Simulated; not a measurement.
# Nudged elastic band run: CH4BCl3

Input file:

```yaml
crystal:
  periodic: [false, false, false]
  atoms:
    - { symbol: B, position_ang: [-1.26387, -1.48309, 0.193968] }
    - { symbol: Cl, position_ang: [-2.609677, -0.453498, -0.356504] }
    - { symbol: Cl, position_ang: [-0.310911, -2.411853, -0.990336] }
    - { symbol: Cl, position_ang: [-0.884808, -1.599994, 1.930814] }
    - { symbol: H, position_ang: [0.073578, 1.493371, 0.315124] }
    - { symbol: C, position_ang: [1.011952, 1.187165, -0.155595] }
    - { symbol: H, position_ang: [1.693365, 2.041314, -0.183803] }
    - { symbol: H, position_ang: [1.470978, 0.380708, 0.422831] }
    - { symbol: H, position_ang: [0.819393, 0.845876, -1.176298] }
magnetization:
  spin_polarized: true
basis:
  gaussian: { orbitals: "6-31G" }
hamiltonian:
  xc: r2scan
neb:
  order_check: false
  images: 7
  f_tol: 0.05
  max_iterations: 33
  final_atoms:
    - { symbol: B, position_ang: [0.25373623, -0.89529251, 0.22516173] }
    - { symbol: Cl, position_ang: [-2.38734093, 1.02177742, -0.59637905] }
    - { symbol: Cl, position_ang: [-0.14697259, -2.27351726, -0.86501288] }
    - { symbol: Cl, position_ang: [-0.35502532, -0.99495465, 1.93014998] }
    - { symbol: H, position_ang: [-2.753937, 1.23440916, 0.65218312] }
    - { symbol: C, position_ang: [1.15913478, 0.26839763, -0.24380306] }
    - { symbol: H, position_ang: [1.07328623, 1.15325764, 0.39406729] }
    - { symbol: H, position_ang: [2.21032473, -0.0616109, -0.21445111] }
    - { symbol: H, position_ang: [0.94679387, 0.54753247, -1.28171502] }
  initial_path:
    images:
      - { positions_ang: [[-1.26387, -1.48309, 0.193968], [-2.609677, -0.453498, -0.356504], [-0.310911, -2.411853, -0.990336], [-0.884808, -1.599994, 1.930814], [0.073578, 1.493371, 0.315124], [1.011952, 1.187165, -0.155595], [1.693365, 2.041314, -0.183803], [1.470978, 0.380708, 0.422831], [0.819393, 0.845876, -1.176298]] }
      - { positions_ang: [[-1.05867933, -1.29896885, 0.19701245], [-2.53928434, -0.28415477, -0.33716418], [-0.28680982, -2.31791914, -0.98372229], [-0.78587756, -1.47574795, 1.92948613], [-0.10047346, 1.28061888, 0.16832829], [0.95035538, 1.04622102, -0.15124495], [1.45857896, 1.91470487, -0.02364971], [1.50128583, 0.29318461, 0.37880334], [0.86090433, 0.84206034, -1.17764809]] }
      - { positions_ang: [[-0.85348866, -1.1148477, 0.2000569], [-2.46889167, -0.11481154, -0.31782436], [-0.26270864, -2.22398529, -0.97710858], [-0.68694711, -1.3515019, 1.92815826], [-0.27452492, 1.06786676, 0.02153259], [0.88875876, 0.90527704, -0.14689489], [1.22379292, 1.78809573, 0.13650359], [1.53159366, 0.20566122, 0.33477567], [0.90241567, 0.83824467, -1.17899817]] }
      - { positions_ang: [[-0.648298, -0.93072655, 0.20310136], [-2.39849901, 0.05453169, -0.29848454], [-0.23860745, -2.13005143, -0.97049487], [-0.58801667, -1.22725586, 1.92683038], [-0.44857638, 0.85511465, -0.12526312], [0.82716213, 0.76433307, -0.14254484], [0.98900688, 1.6614866, 0.29665688], [1.56190149, 0.11813784, 0.29074801], [0.943927, 0.83442901, -1.18034826]] }
      - { positions_ang: [[-0.44310733, -0.7466054, 0.20614581], [-2.32810635, 0.22387492, -0.27914472], [-0.21450627, -2.03611758, -0.96388116], [-0.48908623, -1.10300981, 1.92550251], [-0.62262783, 0.64236253, -0.27205883], [0.76556551, 0.62338909, -0.13819478], [0.75422085, 1.53487747, 0.45681017], [1.59220932, 0.03061445, 0.24672034], [0.98543833, 0.83061334, -1.18169835]] }
      - { positions_ang: [[-0.26889644, -0.78377718, 0.21089979], [-2.34291499, 0.42335054, -0.3584533], [-0.19762285, -2.0954675, -0.93916409], [-0.455571, -1.07599602, 1.92666438], [-1.15545513, 0.79037419, -0.04099834], [0.86395783, 0.53464122, -0.16459685], [0.83398719, 1.43947251, 0.44112445], [1.74673817, 0.00755811, 0.13142748], [0.97577722, 0.75984312, -1.20670251]] }
      - { positions_ang: [[-0.09468555, -0.82094896, 0.21565377], [-2.35772364, 0.62282617, -0.43776188], [-0.18073943, -2.15481742, -0.91444702], [-0.42205577, -1.04898223, 1.92782625], [-1.68828242, 0.93838584, 0.19006214], [0.96235014, 0.44589336, -0.19099892], [0.91375354, 1.34406755, 0.42543873], [1.90126702, -0.01549823, 0.01613462], [0.9661161, 0.6890729, -1.23170668]] }
      - { positions_ang: [[0.07952534, -0.85812074, 0.22040775], [-2.37253228, 0.8223018, -0.51707047], [-0.16385601, -2.21416734, -0.88972995], [-0.38854055, -1.02196844, 1.92898811], [-2.22110971, 1.0863975, 0.42112263], [1.06074246, 0.35714549, -0.21740099], [0.99351989, 1.2486626, 0.40975301], [2.05579588, -0.03855456, -0.09915824], [0.95645499, 0.61830269, -1.25671085]] }
      - { positions_ang: [[0.25373623, -0.89529251, 0.22516173], [-2.38734093, 1.02177742, -0.59637905], [-0.14697259, -2.27351726, -0.86501288], [-0.35502532, -0.99495465, 1.93014998], [-2.753937, 1.23440916, 0.65218312], [1.15913478, 0.26839763, -0.24380306], [1.07328623, 1.15325764, 0.39406729], [2.21032473, -0.0616109, -0.21445111], [0.94679387, 0.54753247, -1.28171502]] }
```

Run as:

```bash
$ dft run input.yaml --threads 2 --pin off --max-ram 3072MiB --backend cpu --events-out ev --progress --plain --runs-dir out
```

Output, in part (warnings, iteration lines):

```
NEB end point (image 0): max|allowed force component| = 3.482e-3 eV/Å (the criterion of neb.relax_end_points is 1.000e-2)
NEB end point (image 8): max|allowed force component| = 2.237e-2 eV/Å (the criterion of neb.relax_end_points is 1.000e-2)
NEB iter   1: max|band force component| = 2.218e1 eV/Å  barrier→ = 4.7568 eV  barrier← = 4.0436 eV  Δτ_max = 0.2000 Å  (239 SCF iters)
NEB iter   2: max|band force component| = 5.802e0 eV/Å  barrier→ = 2.0224 eV  barrier← = 1.3093 eV  Δτ_max = 0.2000 Å  (207 SCF iters)
NEB iter   3: max|band force component| = 4.324e0 eV/Å  barrier→ = 2.0236 eV  barrier← = 1.3104 eV  Δτ_max = 0.2000 Å  (213 SCF iters)
NEB iter   4: max|band force component| = 1.704e0 eV/Å  barrier→ = 2.0096 eV  barrier← = 1.2964 eV  Δτ_max = 0.1990 Å  (209 SCF iters)
NEB iter   5: max|band force component| = 2.352e0 eV/Å  barrier→ = 1.9638 eV  barrier← = 1.2507 eV  Δτ_max = 0.1031 Å  (202 SCF iters)
NEB iter   6: max|band force component| = 2.805e0 eV/Å  barrier→ = 1.9330 eV  barrier← = 1.2198 eV  Δτ_max = 0.0504 Å  (198 SCF iters)
NEB iter   7: max|band force component| = 7.722e-1 eV/Å  barrier→ = 1.8903 eV  barrier← = 1.1771 eV  Δτ_max = 0.1022 Å  (196 SCF iters)
NEB iter   8: max|band force component| = 1.216e0 eV/Å  barrier→ = 1.8522 eV  barrier← = 1.1390 eV  Δτ_max = 0.0507 Å  (192 SCF iters)
NEB iter   9: max|band force component| = 2.418e0 eV/Å  barrier→ = 1.8428 eV  barrier← = 1.1296 eV  Δτ_max = 0.0251 Å  (190 SCF iters)
NEB iter  10: max|band force component| = 9.642e-1 eV/Å  barrier→ = 1.8398 eV  barrier← = 1.1266 eV  Δτ_max = 0.0497 Å  (188 SCF iters)
NEB iter  11: max|band force component| = 6.441e-1 eV/Å  barrier→ = 1.8737 eV  barrier← = 1.1606 eV  CI = image 4  Δτ_max = 0.0503 Å  (190 SCF iters)
NEB iter  12: max|band force component| = 1.065e0 eV/Å  barrier→ = 1.9059 eV  barrier← = 1.1927 eV  CI = image 4  Δτ_max = 0.0251 Å  (199 SCF iters)
NEB iter  13: max|band force component| = 3.973e-1 eV/Å  barrier→ = 1.9218 eV  barrier← = 1.2086 eV  CI = image 4  Δτ_max = 0.0125 Å  (189 SCF iters)
NEB iter  14: max|band force component| = 2.918e-1 eV/Å  barrier→ = 1.9313 eV  barrier← = 1.2182 eV  CI = image 4  Δτ_max = 0.0251 Å  (174 SCF iters)
NEB iter  15: max|band force component| = 6.496e-1 eV/Å  barrier→ = 1.9464 eV  barrier← = 1.2333 eV  CI = image 4  Δτ_max = 0.0125 Å  (177 SCF iters)
NEB iter  16: max|band force component| = 2.044e-1 eV/Å  barrier→ = 1.9512 eV  barrier← = 1.2380 eV  CI = image 4  Δτ_max = 0.0125 Å  (175 SCF iters)
NEB iter  17: max|band force component| = 1.031e-1 eV/Å  barrier→ = 1.9526 eV  barrier← = 1.2394 eV  CI = image 4  Δτ_max = 0.0250 Å  (172 SCF iters)
NEB iter  18: max|band force component| = 1.410e0 eV/Å  barrier→ = 1.9523 eV  barrier← = 1.2391 eV  CI = image 4  Δτ_max = 0.0125 Å  (163 SCF iters)
NEB iter  19: max|band force component| = 7.540e-1 eV/Å  barrier→ = 1.9518 eV  barrier← = 1.2386 eV  CI = image 4  Δτ_max = 0.0251 Å  (165 SCF iters)
NEB iter  20: max|band force component| = 3.238e-1 eV/Å  barrier→ = 1.9517 eV  barrier← = 1.2385 eV  CI = image 4  Δτ_max = 0.0497 Å  (172 SCF iters)
NEB iter  21: max|band force component| = 1.284e0 eV/Å  barrier→ = 1.9516 eV  barrier← = 1.2384 eV  CI = image 4  Δτ_max = 0.0249 Å  (167 SCF iters)
NEB iter  22: max|band force component| = 1.169e0 eV/Å  barrier→ = 1.9515 eV  barrier← = 1.2384 eV  CI = image 4  Δτ_max = 0.0124 Å  (157 SCF iters)
NEB iter  23: max|band force component| = 5.896e-1 eV/Å  barrier→ = 1.9515 eV  barrier← = 1.2383 eV  CI = image 4  Δτ_max = 0.0250 Å  (162 SCF iters)
NEB iter  24: max|band force component| = 9.537e-1 eV/Å  barrier→ = 1.9515 eV  barrier← = 1.2383 eV  CI = image 4  Δτ_max = 0.0125 Å  (162 SCF iters)
NEB iter  25: max|band force component| = 2.980e-1 eV/Å  barrier→ = 1.9515 eV  barrier← = 1.2383 eV  CI = image 4  Δτ_max = 0.0250 Å  (159 SCF iters)
NEB iter  26: max|band force component| = 9.185e-1 eV/Å  barrier→ = 1.9514 eV  barrier← = 1.2383 eV  CI = image 4  Δτ_max = 0.0125 Å  (159 SCF iters)
NEB iter  27: max|band force component| = 5.378e-1 eV/Å  barrier→ = 1.9514 eV  barrier← = 1.2382 eV  CI = image 4  Δτ_max = 0.0125 Å  (152 SCF iters)
NEB iter  28: max|band force component| = 4.454e-1 eV/Å  barrier→ = 1.9514 eV  barrier← = 1.2382 eV  CI = image 4  Δτ_max = 0.0125 Å  (152 SCF iters)
NEB iter  29: max|band force component| = 3.077e-1 eV/Å  barrier→ = 1.9514 eV  barrier← = 1.2382 eV  CI = image 4  Δτ_max = 0.0062 Å  (158 SCF iters)
NEB iter  30: max|band force component| = 2.977e-1 eV/Å  barrier→ = 1.9514 eV  barrier← = 1.2382 eV  CI = image 4  Δτ_max = 0.0031 Å  (150 SCF iters)
NEB iter  31: max|band force component| = 8.258e-2 eV/Å  barrier→ = 1.9514 eV  barrier← = 1.2382 eV  CI = image 4  Δτ_max = 0.0062 Å  (144 SCF iters)
NEB iter  32: max|band force component| = 1.038e-1 eV/Å  barrier→ = 1.9514 eV  barrier← = 1.2382 eV  CI = image 4  Δτ_max = 0.0031 Å  (144 SCF iters)
NEB iter  33: max|band force component| = 1.475e-1 eV/Å  barrier→ = 1.9514 eV  barrier← = 1.2382 eV  CI = image 4  Δτ_max = 0.0016 Å  (141 SCF iters)
Error: NEB band did not converge after 33 iterations: max|band force component| = 1.47e-1 eV/Å (threshold 5.0e-2); raise `neb.max_iterations` in a new run, which can start from the last band evaluated (`neb.initial_path`, with `crystal.atoms` and `neb.final_atoms` set to its first and last images), …
```

It did not converge within its limit. The band didn't meet its force threshold, so its energies are provisional: the largest band force was still 0.15 eV/Å, and over the last iterations the top stayed at 1.95 eV. The orbitals stay closed-shell, which can raise the energy where a bond breaks towards radicals; this wasn't checked here. Limits of this set-up: no polarisation functions.

Final band (atoms are numbered from 1 in the order of the input):

```json
{"image": "0", "path coordinate (Å)": "0.00", "energy (kcal/mol)": "0.0", "B1–Cl2 (Å)": "1.78", "H5–C6 (Å)": "1.09", "B1–C6 (Å)": "3.53"}
{"image": "1", "path coordinate (Å)": "0.85", "energy (kcal/mol)": "0.3", "B1–Cl2 (Å)": "1.78", "H5–C6 (Å)": "1.09", "B1–C6 (Å)": "3.47"}
{"image": "2", "path coordinate (Å)": "1.71", "energy (kcal/mol)": "2.5", "B1–Cl2 (Å)": "1.79", "H5–C6 (Å)": "1.09", "B1–C6 (Å)": "3.07"}
{"image": "3", "path coordinate (Å)": "2.55", "energy (kcal/mol)": "16.6", "B1–Cl2 (Å)": "1.86", "H5–C6 (Å)": "1.11", "B1–C6 (Å)": "2.41"}
{"image": "4", "path coordinate (Å)": "3.39", "energy (kcal/mol)": "45.0", "B1–Cl2 (Å)": "2.25", "H5–C6 (Å)": "1.35", "B1–C6 (Å)": "1.73"}
{"image": "5", "path coordinate (Å)": "4.27", "energy (kcal/mol)": "22.9", "B1–Cl2 (Å)": "2.97", "H5–C6 (Å)": "2.03", "B1–C6 (Å)": "1.57"}
{"image": "6", "path coordinate (Å)": "5.16", "energy (kcal/mol)": "18.3", "B1–Cl2 (Å)": "3.36", "H5–C6 (Å)": "2.70", "B1–C6 (Å)": "1.55"}
{"image": "7", "path coordinate (Å)": "6.04", "energy (kcal/mol)": "17.1", "B1–Cl2 (Å)": "3.36", "H5–C6 (Å)": "3.42", "B1–C6 (Å)": "1.55"}
{"image": "8", "path coordinate (Å)": "6.92", "energy (kcal/mol)": "16.4", "B1–Cl2 (Å)": "3.37", "H5–C6 (Å)": "4.13", "B1–C6 (Å)": "1.55"}
```

Run time: 21 min on 2 threads of Arm Neoverse V1 (shared host), peak memory 0.2 GiB.
